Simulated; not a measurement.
A nudged elastic band was laid between two geometries of CH6BNSi (10 atoms, charge 0, multiplicity 1).

All numbers below come from an electronic-structure code, RHF/STO-3G.

```json
{
  "movable images": "5",
  "climbing image": "yes",
  "spring": "5.0 eV/Å²",
  "optimiser": "quadratic models (default)",
  "start path": "through a guess of the saddle point",
  "force threshold": "0.05 eV/Å",
  "iteration limit": "60",
  "end points": "relaxed"
}
```

Initial state:

```xyz
10
Properties=species:S:1:pos:R:3
N -0.496 1.505 0.069
C 0.259 0.249 0.301
B -0.553 -1.032 0.732
Si 0.328 -1.136 -0.922
H 0.142 2.180 -0.388
H -0.697 1.933 0.990
H 1.186 0.373 0.861
H -1.291 -1.345 1.563
H -0.399 -1.032 -2.137
H 1.604 -1.745 -1.067
```

Final state:

```xyz
10
Properties=species:S:1:pos:R:3
N -0.214 1.638 0.489
C 0.318 0.255 0.404
B -0.477 -1.018 0.824
Si 0.290 -1.079 -0.892
H 0.313 2.224 -0.183
H -1.179 1.637 0.116
H 1.308 0.223 0.859
H -1.274 -1.321 1.603
H -0.564 -0.978 -2.023
H 1.562 -1.633 -1.194
```

(1) What changes between the two ends?

(2) Give the energies along the band, and the barrier.

(3) What is the geometry of the highest image?

(4) What are the harmonic wavenumbers there?

Results:

(1) No bond is made or broken. The height of N1 over the plane of its neighbours goes from -0.43 to 0.43 Å.

(2) The forces met the threshold. The highest image is number 3 of 0 to 6, 0.45 eV above the first end and 0.36 eV above the last; the last end lies 0.10 eV above the first. A vibrational analysis at the climbing image gives one clearly imaginary mode, 873i cm⁻¹: a first-order saddle point. Limits of this set-up: minimal basis.

```json
{"image": "0", "path coordinate (Å)": "0.00", "energy (eV)": "0.00", "height of N1 over the plane of its neighbours (Å)": "-0.43"}
{"image": "1", "path coordinate (Å)": "0.24", "energy (eV)": "0.02", "height of N1 over the plane of its neighbours (Å)": "-0.41"}
{"image": "2", "path coordinate (Å)": "0.47", "energy (eV)": "0.24", "height of N1 over the plane of its neighbours (Å)": "-0.23"}
{"image": "3", "path coordinate (Å)": "0.70", "energy (eV)": "0.45", "height of N1 over the plane of its neighbours (Å)": "0.02"}
{"image": "4", "path coordinate (Å)": "1.07", "energy (eV)": "0.15", "height of N1 over the plane of its neighbours (Å)": "0.38"}
{"image": "5", "path coordinate (Å)": "1.44", "energy (eV)": "0.11", "height of N1 over the plane of its neighbours (Å)": "0.42"}
{"image": "6", "path coordinate (Å)": "1.81", "energy (eV)": "0.10", "height of N1 over the plane of its neighbours (Å)": "0.43"}
```

(3) 
```xyz
10
Properties=species:S:1:pos:R:3:forces:R:3
N -0.250 1.579 0.251 0.00 0.00 0.00
C 0.320 0.256 0.325 -0.01 0.00 0.01
B -0.501 -1.002 0.763 0.00 0.00 0.00
Si 0.338 -1.138 -0.909 0.00 0.00 0.01
H 0.086 2.259 -0.417 0.00 0.00 0.00
H -1.044 1.844 0.819 0.00 0.00 0.00
H 1.291 0.221 0.831 0.00 0.00 -0.01
H -1.317 -1.258 1.538 0.00 0.00 0.00
H -0.461 -1.101 -2.084 0.00 0.00 0.00
H 1.620 -1.711 -1.115 0.00 0.00 0.00
```

(4) 873i, 163, 290, 312, 518, 627, 744, 765, 861, 937, 1061, 1121, 1154, 1176, 1340, 1418, 1620, 1923, 2869, 2917, 3281, 3511, 4069, 4281 cm⁻¹.

Run time: 42 s on 1 thread of Arm Neoverse V1 (shared host), peak memory 0.08 GiB.
